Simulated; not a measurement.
Trial structure: C2H3FSi (intended: SMILES FC#C[SiH3]), flat 2D drawing taken as the geometry; pre-relaxed with PBE0/def2-TZVP. The geometry shown is the pre-relaxed one.

```xyz
7

F     -3.2256     0.0000     0.0000
C     -1.9601     0.0000     0.0000
C     -0.7460     0.0000     0.0000
Si     1.1119     0.0000     0.0000
H      1.0834     1.5201     0.0000
H      1.0834    -1.5201     0.0000
H      2.6530     0.0000     0.0000
```
Charge 0, spin multiplicity 1.

Problem. Where does a relaxation with frozen-core MP2/def2-TZVP, restricted take it?

Solution. After 5 energy evaluations the energy has fallen by 0.35 kcal/mol and the intended bonds are there. The end point (C2v): first-order saddle, 1501i cm⁻¹. The lowest imaginary mode moves mainly H7, H5, H6. The symmetry of the start probably held the run here.
Pushed off the saddle, the structure relaxes by a further 83.1 kcal/mol and now the bonds are those of the previous point (now against before: H–Si 1.48 against 1.51/1.53 Å; C–Si 1.82 against 1.87 Å; sorted bond angles differing by up to 71°). The end point (C3v): minimum.

Final geometry:
```xyz
7

F     -3.1900     0.0000    -0.3876
C     -1.9232     0.0000    -0.2283
C     -0.7143     0.0000    -0.0763
Si     1.0936     0.0000     0.1533
H      1.4901     1.2057     0.9055
H      1.4901    -1.2057     0.9055
H      1.7536     0.0000    -1.1662
```

The drop is large because the four-coordinate silicon, held planar at the saddle, becomes tetrahedral. Bonds are judged by distance (1.2 times the sum of covalent radii, 1.32 for bridging hydrogen, 1.5 where pieces are held stiffly; atoms across a flat four-ring of two O, N, S or halogen bridges, and doubly bridged s-block atoms, are not joined).
